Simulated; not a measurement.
**Correcting a cheap level on molecular compounds of Zr**

The vertical ionisation energy (cation less neutral) in eV of 7 molecular compounds of Zr: x at HF/def2-TZVPP, y at CCSD(T)/def2-TZVPP. Shapes, held fixed at every level: PBE0-D4/def2-TZVP. Flexible molecules stand in one conformer, not always the lowest. Programs: an electronic-structure code.

| molecule | x (eV) | y (eV) |
| --- | --- | --- |
| C2H9IN2OZr (SMILES C[N](C)[Zr]([NH2])([OH])[I]) | 7.17 | 8.34 |
| C2H7FO2SeZr (SMILES C[O][Zr]([OH])([F])[Se]C) | 7.48 | 8.40 |
| C2H7Cl2NOZr (SMILES C[NH][Zr]([Cl])([Cl])[O]C) | 8.01 | ? |
| CH3ClF2SZr (SMILES C[S][Zr]([F])([F])[Cl]) | 8.80 | 9.76 |
| Zr(CH3)(OH)I2 | 9.01 | 9.63 |
| Zr(SH)3Cl | 9.16 | 10.04 |
| ZrI4 (SMILES [I][Zr]([I])([I])[I]) | 9.30 | 9.65 |

Fit y = c + s·x to the known rows and predict y for C2H7Cl2NOZr.


1. Means of the 6 rows: x = 8.4867, y = 9.303.
2. Σ(Δx)² = 4.2339, Σ(Δx·Δy) = 3.2698, so the slope is 3.2698/4.2339 = 0.77229.
3. Intercept: 9.303 − (0.77229) × 8.4867 = 2.749. The largest residual of the fit is 0.28.
4. C2H7Cl2NOZr: 2.749 + 0.77229 × 8.01 = 8.94 eV.

CCSD(T)/def2-TZVPP gives 9.20 eV, so the prediction is off by -0.26 eV, within the largest residual. Uncorrected, HF/def2-TZVPP misses C2H7Cl2NOZr by -1.19 eV, and the other rows by 0.82 on average. The line removes about 75 % of this miss. Left out in turn, the other rows are missed by 0.24 eV on average, so much of the error is systematic among these molecules. Cations run unrestricted. For atoms past krypton def2 sets carry core potentials with scalar relativity. Relativity is left out for Se. Outer-core shells of I, Se, Zr are correlated, in sets that cover them unevenly.

Cost: 7 timed runs behind this (CCSD(T)/def2-TZVPP single point; inputs of 5 to 16 atoms) took 8.5 to 22 s of wall time each (median 13 s), on one NVIDIA H100 GPU, with 2 to 4 threads of AMD EPYC 7R13 (where recorded). Launch command of the longest: `dft run in.yaml --threads 4 --pin off --events-out ev --progress --plain --max-ram 66560MiB --backend cuda --devices 0, --max-vram 37GiB`. Some hosts and some GPUs were shared, and the program was a development build.
